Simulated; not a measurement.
**Molecular dynamics of Cl₂H₃NSi**

Input:

```yaml
crystal:
  periodic: [false, false, false]
  atoms:
    - { symbol: Si, position_ang: [0.016666, 0.00154, 0.021027] }
    - { symbol: "N", position_ang: [0.063133, -0.087091, 1.73504] }
    - { symbol: H, position_ang: [-0.663919, 0.232364, 2.373976] }
    - { symbol: H, position_ang: [0.967417, 0.056034, 2.125709] }
    - { symbol: Cl, position_ang: [1.965149, -0.032343, -0.598] }
    - { symbol: Cl, position_ang: [-0.969212, 1.704086, -0.650438] }
    - { symbol: H, position_ang: [-0.863912, -1.010895, -0.613063] }
basis:
  gaussian: { orbitals: def2-SVP }
hamiltonian:
  xc: hf
md:
  timestep: 0.5
  n_steps: 250
  ensemble: nvt_nose_hoover
  temperature: 300.0
  initial_velocities: maxwell_boltzmann
  seed: 569294
  masses: [{ species: H, mass: 2.014 }]
```

Launched with:

```bash
$ dft run input.yaml --threads 1 --pin off --max-ram 2048MiB --backend cpu --events-out ev --progress --plain --runs-dir out
```

It goes on from the last frame of an earlier run, with new velocities.

Output, in part (one step line in 5, the closing report, with atoms numbered from 0):

```
md step     0: t =     0.00 fs  T =   300.0 K  F+E_penalty+E_count = -34390.82052221 eV  E_kin = 0.193890 eV  conserved = -34390.62663221 eV  (33 SCF iters)
md step     5: t =     2.50 fs  T =   282.8 K  F+E_penalty+E_count = -34390.80888800 eV  E_kin = 0.182777 eV  conserved = -34390.62611340 eV  (26 SCF iters)
md step    10: t =     5.00 fs  T =   330.0 K  F+E_penalty+E_count = -34390.83981037 eV  E_kin = 0.213310 eV  conserved = -34390.62651166 eV  (26 SCF iters)
md step    15: t =     7.50 fs  T =   329.8 K  F+E_penalty+E_count = -34390.83923444 eV  E_kin = 0.213144 eV  conserved = -34390.62609239 eV  (26 SCF iters)
md step    20: t =    10.00 fs  T =   393.5 K  F+E_penalty+E_count = -34390.88117496 eV  E_kin = 0.254338 eV  conserved = -34390.62678834 eV  (25 SCF iters)
md step    25: t =    12.50 fs  T =   282.2 K  F+E_penalty+E_count = -34390.80873499 eV  E_kin = 0.182359 eV  conserved = -34390.62620834 eV  (35 SCF iters)
md step    30: t =    15.00 fs  T =   202.3 K  F+E_penalty+E_count = -34390.75701442 eV  E_kin = 0.130737 eV  conserved = -34390.62604126 eV  (26 SCF iters)
md step    35: t =    17.50 fs  T =   249.7 K  F+E_penalty+E_count = -34390.78821123 eV  E_kin = 0.161398 eV  conserved = -34390.62656070 eV  (26 SCF iters)
md step    40: t =    20.00 fs  T =   242.1 K  F+E_penalty+E_count = -34390.78283431 eV  E_kin = 0.156470 eV  conserved = -34390.62613270 eV  (26 SCF iters)
md step    45: t =    22.50 fs  T =   273.5 K  F+E_penalty+E_count = -34390.80361391 eV  E_kin = 0.176751 eV  conserved = -34390.62668985 eV  (26 SCF iters)
md step    50: t =    25.00 fs  T =   216.4 K  F+E_penalty+E_count = -34390.76579571 eV  E_kin = 0.139881 eV  conserved = -34390.62581815 eV  (24 SCF iters)
md step    55: t =    27.50 fs  T =   354.9 K  F+E_penalty+E_count = -34390.85605019 eV  E_kin = 0.229400 eV  conserved = -34390.62669113 eV  (26 SCF iters)
md step    60: t =    30.00 fs  T =   352.8 K  F+E_penalty+E_count = -34390.85426975 eV  E_kin = 0.227990 eV  conserved = -34390.62646831 eV  (26 SCF iters)
md step    65: t =    32.50 fs  T =   279.6 K  F+E_penalty+E_count = -34390.80664722 eV  E_kin = 0.180718 eV  conserved = -34390.62620029 eV  (26 SCF iters)
md step    70: t =    35.00 fs  T =   262.5 K  F+E_penalty+E_count = -34390.79562174 eV  E_kin = 0.169650 eV  conserved = -34390.62632845 eV  (26 SCF iters)
md step    75: t =    37.50 fs  T =   267.9 K  F+E_penalty+E_count = -34390.79881514 eV  E_kin = 0.173123 eV  conserved = -34390.62615297 eV  (26 SCF iters)
md step    80: t =    40.00 fs  T =   319.2 K  F+E_penalty+E_count = -34390.83248179 eV  E_kin = 0.206285 eV  conserved = -34390.62680582 eV  (26 SCF iters)
md step    85: t =    42.50 fs  T =   192.3 K  F+E_penalty+E_count = -34390.74943566 eV  E_kin = 0.124284 eV  conserved = -34390.62588694 eV  (26 SCF iters)
md step    90: t =    45.00 fs  T =   244.1 K  F+E_penalty+E_count = -34390.78331081 eV  E_kin = 0.157730 eV  conserved = -34390.62646432 eV  (26 SCF iters)
md step    95: t =    47.50 fs  T =   301.5 K  F+E_penalty+E_count = -34390.82007533 eV  E_kin = 0.194876 eV  conserved = -34390.62633863 eV  (26 SCF iters)
md step   100: t =    50.00 fs  T =   321.8 K  F+E_penalty+E_count = -34390.83305555 eV  E_kin = 0.207971 eV  conserved = -34390.62650811 eV  (25 SCF iters)
md step   105: t =    52.50 fs  T =   264.2 K  F+E_penalty+E_count = -34390.79534231 eV  E_kin = 0.170736 eV  conserved = -34390.62629921 eV  (26 SCF iters)
md step   110: t =    55.00 fs  T =   249.0 K  F+E_penalty+E_count = -34390.78498624 eV  E_kin = 0.160921 eV  conserved = -34390.62599310 eV  (26 SCF iters)
md step   115: t =    57.50 fs  T =   356.4 K  F+E_penalty+E_count = -34390.85484350 eV  E_kin = 0.230342 eV  conserved = -34390.62677463 eV  (26 SCF iters)
md step   120: t =    60.00 fs  T =   304.2 K  F+E_penalty+E_count = -34390.82019080 eV  E_kin = 0.196623 eV  conserved = -34390.62618238 eV  (26 SCF iters)
md step   125: t =    62.50 fs  T =   279.0 K  F+E_penalty+E_count = -34390.80383934 eV  E_kin = 0.180339 eV  conserved = -34390.62640893 eV  (25 SCF iters)
md step   130: t =    65.00 fs  T =   256.8 K  F+E_penalty+E_count = -34390.78884135 eV  E_kin = 0.165982 eV  conserved = -34390.62605443 eV  (26 SCF iters)
md step   135: t =    67.50 fs  T =   348.8 K  F+E_penalty+E_count = -34390.84858120 eV  E_kin = 0.225460 eV  conserved = -34390.62667142 eV  (26 SCF iters)
md step   140: t =    70.00 fs  T =   298.1 K  F+E_penalty+E_count = -34390.81505795 eV  E_kin = 0.192687 eV  conserved = -34390.62630932 eV  (26 SCF iters)
md step   145: t =    72.50 fs  T =   239.9 K  F+E_penalty+E_count = -34390.77693259 eV  E_kin = 0.155043 eV  conserved = -34390.62611724 eV  (25 SCF iters)
md step   150: t =    75.00 fs  T =   284.3 K  F+E_penalty+E_count = -34390.80562659 eV  E_kin = 0.183758 eV  conserved = -34390.62644678 eV  (26 SCF iters)
md step   155: t =    77.50 fs  T =   288.2 K  F+E_penalty+E_count = -34390.80744766 eV  E_kin = 0.186238 eV  conserved = -34390.62618497 eV  (26 SCF iters)
md step   160: t =    80.00 fs  T =   299.5 K  F+E_penalty+E_count = -34390.81488961 eV  E_kin = 0.193556 eV  conserved = -34390.62674996 eV  (26 SCF iters)
md step   165: t =    82.50 fs  T =   182.2 K  F+E_penalty+E_count = -34390.73770627 eV  E_kin = 0.117741 eV  conserved = -34390.62574532 eV  (35 SCF iters)
md step   170: t =    85.00 fs  T =   281.5 K  F+E_penalty+E_count = -34390.80243295 eV  E_kin = 0.181964 eV  conserved = -34390.62664891 eV  (26 SCF iters)
md step   175: t =    87.50 fs  T =   285.2 K  F+E_penalty+E_count = -34390.80391263 eV  E_kin = 0.184309 eV  conserved = -34390.62637697 eV  (26 SCF iters)
md step   180: t =    90.00 fs  T =   242.4 K  F+E_penalty+E_count = -34390.77550033 eV  E_kin = 0.156656 eV  conserved = -34390.62613716 eV  (26 SCF iters)
md step   185: t =    92.50 fs  T =   256.1 K  F+E_penalty+E_count = -34390.78407031 eV  E_kin = 0.165507 eV  conserved = -34390.62643589 eV  (26 SCF iters)
md step   190: t =    95.00 fs  T =   272.2 K  F+E_penalty+E_count = -34390.79346543 eV  E_kin = 0.175891 eV  conserved = -34390.62605896 eV  (26 SCF iters)
md step   195: t =    97.50 fs  T =   356.2 K  F+E_penalty+E_count = -34390.84775820 eV  E_kin = 0.230200 eV  conserved = -34390.62689179 eV  (26 SCF iters)
md step   200: t =   100.00 fs  T =   217.1 K  F+E_penalty+E_count = -34390.75616074 eV  E_kin = 0.140343 eV  conserved = -34390.62590164 eV  (25 SCF iters)
md step   205: t =   102.50 fs  T =   234.8 K  F+E_penalty+E_count = -34390.76745858 eV  E_kin = 0.151736 eV  conserved = -34390.62639327 eV  (26 SCF iters)
md step   210: t =   105.00 fs  T =   255.3 K  F+E_penalty+E_count = -34390.77989175 eV  E_kin = 0.165029 eV  conserved = -34390.62633750 eV  (25 SCF iters)
md step   215: t =   107.50 fs  T =   260.7 K  F+E_penalty+E_count = -34390.78263178 eV  E_kin = 0.168510 eV  conserved = -34390.62642687 eV  (25 SCF iters)
md step   220: t =   110.00 fs  T =   228.9 K  F+E_penalty+E_count = -34390.76098319 eV  E_kin = 0.147930 eV  conserved = -34390.62627801 eV  (26 SCF iters)
md step   225: t =   112.50 fs  T =   225.1 K  F+E_penalty+E_count = -34390.75734394 eV  E_kin = 0.145502 eV  conserved = -34390.62587448 eV  (25 SCF iters)
md step   230: t =   115.00 fs  T =   384.6 K  F+E_penalty+E_count = -34390.86007348 eV  E_kin = 0.248579 eV  conserved = -34390.62682598 eV  (26 SCF iters)
md step   235: t =   117.50 fs  T =   346.6 K  F+E_penalty+E_count = -34390.83317615 eV  E_kin = 0.223977 eV  conserved = -34390.62611570 eV  (25 SCF iters)
md step   240: t =   120.00 fs  T =   330.6 K  F+E_penalty+E_count = -34390.82180404 eV  E_kin = 0.213638 eV  conserved = -34390.62648027 eV  (26 SCF iters)
md step   245: t =   122.50 fs  T =   291.9 K  F+E_penalty+E_count = -34390.79502817 eV  E_kin = 0.188623 eV  conserved = -34390.62606200 eV  (26 SCF iters)
md step   250: t =   125.00 fs  T =   343.6 K  F+E_penalty+E_count = -34390.82747441 eV  E_kin = 0.222069 eV  conserved = -34390.62644044 eV  (34 SCF iters)
Total energy: -34390.82747441 eV, -1263.8395987444 hartree
Atom 0 at     0.020228    -0.027300     0.099541 Å, force     0.379253     0.899360    -0.822747 eV/Å
Atom 1 at    -0.027381     0.006475     1.779859 Å, force    -0.915071    -2.267628     0.098610 eV/Å
Atom 2 at     0.421114     0.624008     2.411495 Å, force     0.209793     0.306983     0.238514 eV/Å
Atom 3 at    -0.311876    -0.897590     2.184940 Å, force     0.456602     1.305752    -0.018275 eV/Å
Atom 4 at     1.940005     0.043487    -0.669711 Å, force     0.195029     0.023217     0.064268 eV/Å
Atom 5 at    -0.917880     1.658154    -0.669956 Å, force    -0.018165    -0.175909     0.049539 eV/Å
Atom 6 at    -0.550777    -1.223739    -0.510597 Å, force    -0.307441    -0.091775     0.390092 eV/Å
Dipole moment:    -0.114594    -0.372341     0.579075 e Å
```

The run went to its last step. The conserved energy stayed within 0.13 meV per atom of its start (net change 0.027 meV per atom), so the integration is sound. A run of 0.12 ps of so small a system gives no equilibrium averages.

The same pairs are bonded in the first frame and the last. Pairs count as bonded within 1.25 times the sum of covalent radii (0.12 Å more for H–H).

Last frame:

```xyz
7
Properties=species:S:1:pos:R:3
Si 0.020 -0.027 0.100
N -0.027 0.006 1.780
H 0.421 0.624 2.412
H -0.312 -0.898 2.185
Cl 1.940 0.043 -0.670
Cl -0.918 1.658 -0.670
H -0.551 -1.224 -0.511
```

The run took 6.4 min on 1 thread of Intel(R) Xeon(R) Platinum 8259CL CPU @ 2.50GHz (Skylake/Cascade Lake) (shared host), peak memory 0.17 GiB.
